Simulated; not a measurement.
The gradient vanishes at this geometry of [SiH2(CH3)]− (point group Cs).

```xyz
7

Si    -1.0646     0.0000    -0.0090
H     -1.7572     0.0000     1.3106
H     -1.8391     0.0000    -1.2846
C      0.8595     0.0000    -0.0349
H      1.1772     0.0000     1.0223
H      1.3120    -0.8918    -0.5022
H      1.3120     0.8918    -0.5022
```
Charge -1, spin multiplicity 1.

Problem. A frequency calculation with PBE-D3(BJ)/def2-TZVPD, restricted follows. What does it show?

Solution. First-order saddle, 889i cm⁻¹. Vibrational wavenumbers (cm⁻¹): 889i, 106, 462, 642, 794, 796 (the lowest ones). The lowest imaginary mode moves mainly H2, H3. Stepping along it and relaxing lowers the energy by 31.4 kcal/mol: the bonds are kept, in a shape that is pyramidal, angles summing to 286° (that point against this one: H–Si 1.56 against 1.49 Å; C–Si 1.98 against 1.92 Å; sorted bond angles differing by up to 28°; H–C–Si–H torsions 47/75/168° against 0/63/117/180°), and the point group is then Cs (minimum). The finite-difference Hessian keeps the D3 coordination weights fixed.
